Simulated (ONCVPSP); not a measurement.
# PBEsol ONCV dataset for molybdenum (Mo), scalar-relativistic all-electron reference.

```
Element                 : Mo
Generator               : ONCVPSP 4.0.1
Type                    : optimised norm-conserving Vanderbilt (ONCV)
Functional              : PBEsol
Relativity              : scalar-relativistic
Frozen core             : [Ar] 3d10
Valence charge          : 14
Reference configuration : 4s2 4p6 4d5.5 5s0.5
Partial waves           : 4s+5s: rc 1.90 bohr, ncon 4, nbas 8, qcut 6.9 1/bohr, 2 projectors; 4p: rc 1.45 bohr, ncon 4, nbas 8, qcut 11.5 1/bohr, 1 projector; 4d: rc 2.00 bohr, ncon 5, nbas 10, qcut 9.5 1/bohr, 2 projectors, debl 3.2 Ha
Local potential         : polynomial inside 1.15 bohr (lpopt 5, dvloc0 0 Ha)
Core correction         : none
```

(1) Estimate the cutoffs (Ha) at which the residual kinetic energy of the hardest occupied pseudo-wave falls to 1 and 0.1 mHa per electron.

(2) What does a ghost test show?

(3) Which valence shell sets the plane-wave cutoff?

Results:

(1) 35 Ha and 43 Ha.

(2) No bound ghost flagged; GHOST(+) flagged for s at 124.5 eV.

(3) 4p: 35 Ha for 1 mHa per electron, against 20 Ha for 4d.

Its largest configuration-test error is +0.7 meV (4s2 4p6 4d5 5s1). 1 of 4 tests not solved or not reliable.

Timing: the ONCVPSP run behind this took 4.5 s of wall time on one thread (processor not recorded).
